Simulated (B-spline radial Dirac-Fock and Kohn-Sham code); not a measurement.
**Energy-loss ionisation edge N4 (4d3/2) of W**

System: the free tungsten atom in the configuration [Xe] 4f14 5d4 6s2. Calculated with a radial atomic solver, using the first Born approximation with generalised oscillator strengths from a Dirac-Hartree-Slater potential (longitudinal and transverse terms; continuum final states only, so no white lines or fine structure). The edge is taken at 255.9 eV (tabulated value).

Input of the calculation (task.json; shells as n, l, electrons):

```json
{"items": [{
  "Z": 74,
  "q": 0,
  "cfg": [[1, 0, 2], [2, 0, 2], [2, 1, 6], [3, 0, 2], [3, 1, 6], [3, 2, 10], [4, 0, 2], [4, 1, 6], [4, 2, 10], [4, 3, 14], [5, 0, 2], [5, 1, 6], [5, 2, 4], [6, 0, 2]],
  "A": 184,
  "rrms": 5.3658,
  "do": "eels",
  "beams": [[60, 10], [60, 50], [80, 5], [80, 100], [100, 50], [120, 5], [120, 10], [120, 20], [120, 50], [200, 10], [200, 50], [200, 100], [300, 5], [300, 100]],
  "edges": {"N4": 255.9}
}]}
```

Launch: `python xray2_run.py task.json out`

Generalised oscillator strength df/dE of the whole subshell in 10⁻³ per eV, against momentum transfer:

```tsv
q (1/a₀)	20 eV above	50 eV above	80 eV above	100 eV above
0.0400	1.49	1.12	1.11	1.24
0.0695	1.49	1.12	1.11	1.24
0.121	1.50	1.13	1.12	1.24
0.210	1.52	1.15	1.13	1.25
0.365	1.58	1.19	1.17	1.29
0.634	1.77	1.33	1.28	1.40
1.10	2.26	1.72	1.59	1.70
1.91	3.12	2.59	2.31	2.36
3.33	2.96	3.13	2.94	2.92
5.78	0.772	1.08	1.20	1.27
10.0	0.124	0.158	0.166	0.171
17.5	0.00550	0.00909	0.0106	0.0114
30.3	0.000180	0.000221	0.000249	0.000265
```

As q goes to zero the values tend to the optical oscillator strength. At 100 eV above the edge the largest value on this grid is at q = 3.33 per a₀; a free electron at rest would take up the loss of 356 eV at q = 5.11 per a₀, where the Bethe ridge forms once the loss is well above the edge energy.
